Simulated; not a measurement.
Species: the francium ion Fr35+. Configuration: [Kr] 4d10 4f6. Method: non-relativistic Kohn-Sham, LB94 model potential, spin-polarised, spherical densities, point nucleus; open shells are filled with parallel spins first (spin-orbit coupling, left out, can overturn this in heavy ions); relativity is left out, which matters for an element this heavy; computed with a radial shooting solver on a logarithmic mesh with Libxc functionals.

Radial electron density D(r) = 4 pi r^2 rho(r):

```
   r/bohr * D(r) (the largest magnitude, 160, reaches the edge; | marks zero)
 0.001351 |  *
 0.001523 |   *
 0.001717 |   *
 0.001936 |    *
 0.002183 |      *
 0.002481 |       *
 0.002797 |         *
 0.003154 |           *
 0.003556 |             *
 0.004009 |               *
 0.004521 |                  *
 0.005097 |                     *
 0.005747 |                        *
 0.006531 |                           *
 0.007364 |                              *
 0.008303 |                                 *
 0.009362 |                                   *
  0.01056 |                                     *
   0.0119 |                                      *
  0.01342 |                                      *
  0.01513 |                                     *
   0.0172 |                                    *
  0.01939 |                                   *
  0.02186 |                                   *
  0.02465 |                                   *
  0.02779 |                                     *
  0.03133 |                                        *
  0.03533 |                                            *
  0.03983 |                                                *
  0.04527 |                                                    *
  0.05104 |                                                      *
  0.05755 |                                                      *
  0.06489 |                                                    *
  0.07316 |                                                 *
  0.08249 |                                              *
    0.093 |                                              *
   0.1049 |                                               *
   0.1192 |                                                  *
   0.1344 |                                                   *
   0.1515 |                                                *
   0.1708 |                                           *
   0.1926 |                                   *
   0.2172 |                             *
   0.2448 |                          *
   0.2761 |                           *
   0.3138 |                             *
   0.3538 |                             *
   0.3989 |                         *
   0.4497 |                  *
   0.5071 |           *
   0.5717 |     *
   0.6446 |  *
   0.7268 |*
    0.826 *
   0.9314 *
     1.05 *
    1.184 *
```

D(r) has 4 maxima, at r = 0.0130, 0.0536, 0.132, 0.329 bohr, and minima at 0.0224, 0.0908, 0.249 bohr, inside which lie 1.93, 11.58, 30.40 electrons.

The calculation behind this needed 0.27 s of wall time on one thread (processor not recorded).
